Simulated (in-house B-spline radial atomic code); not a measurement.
Inner levels of nobelium as electrons are removed. A shift is the extra binding of the orbital against the neutral atom ([Rn] 5f14 7s2). Computed with a B-spline radial code for spherical atoms: non-relativistic Hartree-Fock, average of the configuration, point nuclei.

This level leaves out relativity, spin-orbit splitting included, which matters for heavy ions.

| ion | configuration | shift of 1s (eV) | shift of 2p (eV) | shift of 2s (eV) | radius of 1s (bohr) | radius of 2p (bohr) | radius of 2s (bohr) | Σ<r²> (bohr²) | change of density at nucleus (bohr⁻³) |
| --- | --- | --- | --- | --- | --- | --- | --- | --- | --- |
| No69+ | [Ar] 3d10 4s2 4p3 | 4481.28 | 4427.88 | 4412.1 | 0.014813 | 0.05192 | 0.061597 | 0.82701 | 1536.37 |
| No70+ | [Ar] 3d10 4s2 4p2 | 4609.75 | 4546.53 | 4529.05 | 0.014813 | 0.05191 | 0.061584 | 0.73693 | 1671.16 |
| No71+ | [Ar] 3d10 4s2 4p1 | 4739.2 | 4666 | 4646.79 | 0.014812 | 0.0519 | 0.061571 | 0.64803 | 1807.44 |
| No72+ | [Ar] 3d10 4s2 | 4869.62 | 4786.28 | 4765.31 | 0.014812 | 0.05189 | 0.061558 | 0.56031 | 1945.18 |
| No73+ | [Ar] 3d10 4s1 | 4994.64 | 4903.31 | 4879.27 | 0.014812 | 0.051881 | 0.061555 | 0.47059 | -1422.8 |
| No74+ | [Ar] 3d10 | 5120.5 | 5021.07 | 4993.92 | 0.014812 | 0.051872 | 0.06155 | 0.38195 | -4844.62 |
| No75+ | [Ar] 3d9 | 5365.51 | 5254.99 | 5223.66 | 0.014812 | 0.051833 | 0.061508 | 0.36208 | -4581.56 |
| No76+ | [Ar] 3d8 | 5612.82 | 5490.88 | 5455.25 | 0.014812 | 0.051793 | 0.061465 | 0.3426 | -4315.14 |
| No77+ | [Ar] 3d7 | 5862.42 | 5728.72 | 5688.68 | 0.014812 | 0.051753 | 0.061421 | 0.32351 | -4045.38 |
| No78+ | [Ar] 3d6 | 6114.31 | 5968.52 | 5923.94 | 0.014812 | 0.051712 | 0.061376 | 0.3048 | -3772.25 |
| No79+ | [Ar] 3d5 | 6368.5 | 6210.27 | 6161.03 | 0.014812 | 0.05167 | 0.061331 | 0.28646 | -3495.75 |
| No80+ | [Ar] 3d4 | 6624.98 | 6453.96 | 6399.95 | 0.014812 | 0.051627 | 0.061285 | 0.26847 | -3215.91 |
| No81+ | [Ar] 3d3 | 6883.76 | 6699.59 | 6640.67 | 0.014812 | 0.051584 | 0.061239 | 0.25083 | -2932.7 |
| No82+ | [Ar] 3d2 | 7144.82 | 6947.16 | 6883.21 | 0.014812 | 0.051541 | 0.061191 | 0.23354 | -2646.12 |
| No83+ | [Ar] 3d1 | 7408.18 | 7196.65 | 7127.54 | 0.014812 | 0.051496 | 0.061144 | 0.21658 | -2356.16 |
| No84+ | [Ne] 3s2 3p6 | 7673.83 | 7448.08 | 7373.68 | 0.014812 | 0.051451 | 0.061095 | 0.19994 | -2062.86 |
| No85+ | [Ne] 3s2 3p5 | 7935.34 | 7675.66 | 7595.42 | 0.01481 | 0.051445 | 0.061048 | 0.17814 | -1754.32 |
| No86+ | [Ne] 3s2 3p4 | 8198.59 | 7904.55 | 7818.37 | 0.014809 | 0.051407 | 0.061001 | 0.15661 | -1442.97 |

Time and hardware: 19 timed runs behind this took 0.02 to 0.11 s of wall time each (median 0.04 s), on one thread (processor not recorded).
